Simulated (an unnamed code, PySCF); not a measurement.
Breaking the Zn1–H2 bond in HIZn (SMILES [ZnH][I]) (multiplicity 1 held, fragments rigid). Energies count from the point at 1.531 Å.
Geometry at that point (charge 0, multiplicity 1):
```json
[
 {"atom": "Zn", "x (Å)": "0.0000", "y (Å)": "0.0000", "z (Å)": "-1.5252"},
 {"atom": "H", "x (Å)": "0.0000", "y (Å)": "0.0000", "z (Å)": "-3.0559"},
 {"atom": "I", "x (Å)": "0.0000", "y (Å)": "0.0000", "z (Å)": "0.9210"}
]
```

R- and RO- levels are restricted; in cc, def2 and unpolarised 6-31G sets they are followed outwards from rest. Unrestricted levels (U-) break spin symmetry where that is lower. Curves can end on different states.

Cores are frozen in the correlated methods. Filled d and f shells under p-block atoms count as core. Rows in 3-21G carry no dispersion term and start afresh at each structure; the Pople sets are all-electron and without relativity.

The values were computed with the unnamed code with Gaussian orbitals; PySCF for 3-21G rows.  In def2 rows elements past Kr take small-core potentials, without spin–orbit coupling.

Problem. One of these levels gives 146.36 kcal/mol for the energy at R = 4.898 Å. Which?
A. R-r2SCAN/def2-TZVPP
B. U-wB97X-V/def2-TZVPP
C. R-HF/3-21G
D. R-CCSD/def2-TZVPP

Solution. C, R-HF/3-21G. The others give 110.33 (R-r2SCAN/def2-TZVPP), 80.40 (U-wB97X-V/def2-TZVPP), 87.48 (R-CCSD/def2-TZVPP). This far along the curve, coupled cluster on a closed-shell reference ends too high or turns over, so the R-CCSD value reflects a failure of the method and is not the bond's true energy.

Doubts at one or more of the structures used: a restricted determinant that unrestricted orbitals would lower (R-HF/3-21G, R-r2SCAN/def2-TZVPP, R-CCSD/def2-TZVPP); a spin-contaminated determinant (U-wB97X-V/def2-TZVPP); other coupled-cluster roots lie near (R-CCSD/def2-TZVPP); T1 above 0.05 (R-CCSD/def2-TZVPP).
